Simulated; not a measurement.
One change: `N[Si]1(O)C[SiH2]1` becomes `O[Si]1(S)C[SiH2]1`.

PBE0-D4/def2-TZVP geometries, multiplicity 1. Each molecule was computed in one conformer, which needn't be the lowest.

```json
{"property": "HOMO energy (PBE0/def2-TZVPP) / eV", "`N[Si]1(O)C[SiH2]1`": "-6.11"}
{"property": "LUMO energy (ωB97M-V/def2-TZVPP) / eV", "`N[Si]1(O)C[SiH2]1`": "1.68"}
{"property": "size of the dipole moment (B3LYP/def2-TZVPP) / D", "`N[Si]1(O)C[SiH2]1`": "0.94"}
{"property": "LUMO energy (PBE0/def2-TZVPP) / eV", "`N[Si]1(O)C[SiH2]1`": "0.06"}
{"property": "HOMO–LUMO gap (PBE/def2-TZVPP) / eV", "`N[Si]1(O)C[SiH2]1`": "4.25"}
{"property": "HOMO–LUMO gap (PBE0/def2-TZVPP) / eV", "`N[Si]1(O)C[SiH2]1`": "6.17"}
```

**Question.** What does the change do to each property? (An estimate is asked.)

**Answer.** The program gave:
```csv
property,`O[Si]1(S)C[SiH2]1`,shift
HOMO energy (PBE0/def2-TZVPP) / eV,-6.60,-0.49
LUMO energy (ωB97M-V/def2-TZVPP) / eV,1.38,-0.30
size of the dipole moment (B3LYP/def2-TZVPP) / D,0.72,-0.22
LUMO energy (PBE0/def2-TZVPP) / eV,-0.34,-0.40
HOMO–LUMO gap (PBE/def2-TZVPP) / eV,4.36,0.11
HOMO–LUMO gap (PBE0/def2-TZVPP) / eV,6.26,0.09
```

With PBE0 the HOMO falls by 0.49 eV and the LUMO falls by 0.40 eV, so the gap widens by about 0.09 eV. PBE moves the HOMO by -0.52 eV and ωB97M-V by -0.46 eV. Dipoles are sizes alone; their direction can turn.

B3LYP here is the variant with VWN-RPA as its local correlation; programs differ in this.

Positive LUMOs are unbound, so they and the gaps depend on the basis.

Wall times of runs on species here (11 to 12 atoms): PBE0-D4/def2-TZVPP single point (2 runs), 3.6 to 3.8 s each; B97M-V/def2-TZVPP single point, 11 s; wB97M-V/def2-TZVPP single point (2 runs), 12 to 14 s each; PBE0-D4/def2-TZVP relaxation (2 runs), 87 s to 2.3 min each; PBE0-D4/def2-TZVP vibrational analysis, 2.9 min. They ran on 4 threads of Arm Neoverse V2 or Intel Xeon Platinum 8259CL. The hosts were shared with other jobs. The program was a development build.
